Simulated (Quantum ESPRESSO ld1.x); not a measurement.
Results of a calculation; reference values are marked as such.
All-electron atom: Ti17+ in [He] 2s2 2p1.

Level of theory: scalar-relativistic Kohn-Sham, LDA (Slater exchange, Perdew-Zunger correlation), spin-polarised, spherical densities, point nucleus; open shells are filled with parallel spins first (ld1.x of Quantum ESPRESSO 7.5).

Energy parts (eV):
| part | energy |
|---|---|
| total | -16815.96 |
| kinetic | 17000.38 |
| electron-nucleus | -35177.35 |
| Hartree | 1860.61 |
| exchange-correlation | -499.59 |

Orbitals (lengths in bohr, moments of r in powers of bohr):
| orbital | occ. | eigenvalue (eV) | <1/r> | <r^2> |
|---|---|---|---|---|
| 1s up | 1 | -5749.18 | 21.84 | 0.006456 |
| 1s down | 1 | -5743.37 | 21.85 | 0.006443 |
| 2s up | 1 | -1230.97 | 5.063 | 0.1016 |
| 2s down | 1 | -1221.17 | 5.038 | 0.1024 |
| 2p up | 1 | -1173.76 | 4.972 | 0.07781 |
| 2p down | 0 | -1161.86 | 4.954 | 0.07858 |

The highest occupied level is 2p up at -1173.8 eV. The density falls to 0.001 e/bohr^3 at r = 0.89 bohr. For comparison, the ionisation energy in NIST's Atomic Spectra Database is 1220.3 eV (semi-empirical). In exact Kohn-Sham theory the highest level is minus the ionisation energy, but local and semilocal functionals leave it too shallow, through self-interaction and a potential that decays too fast; potentials with the right tail come closer.

The run behind this took 0.6 s of wall time on one thread (processor not recorded).
